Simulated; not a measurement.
Consider the formal exchange of groups at a Ge–O bond: `[OH][GeH2][OH]` + `CC1=CN1` → `[OH][GeH2][C]1=CN1` + CH₃OH.

Program: an electronic-structure code. Geometries: PBE0-D4/def2-TZVP. ΔE: electronic, gas phase. CBS: MP2 limit from def2 TZ/QZ plus the TZ coupled-cluster correction, frozen cores. This one scheme is used for every species. For Ge outer-core shells are correlated without core-valence functions, which leaves a few kJ/mol of doubt a bond. Scalar relativity is left out up to krypton. Each species was taken in one conformer, which may not be the lowest.

| level | ΔE (kcal/mol) |
| --- | --- |
| CCSD/def2-TZVPP | 25.3 |
| HF/def2-QZVPP | 26.5 |
| SCS-MP2/def2-QZVPP | 26.3 |
| MP2/CBS(def2) | 27.3 |

Q: What does CCSD(T)/CBS give? (Estimate.)

A: Computed: +25.8 kcal/mol. The listed levels differ from it by -0.5, 0.7, 0.5, 1.5 kcal/mol.

Largest T1 diagnostic among the species: 0.012.

CCSD(T)/CBS has its own doubt, a few kJ/mol and more with outer-core shells, so smaller differences from it don't rank the levels.

Wall times of runs on species here (6 to 10 atoms): PBE0-D4/def2-TZVPP single point (4 runs), 0.8 to 11 s each on 2 to 4 threads; CCSD(T)/def2-QZVPP single point, 87 s on 2 threads. They ran on Arm Neoverse V1 or Intel Xeon at 2.5 GHz (where recorded). Some hosts were shared with other jobs. The program was a development build.
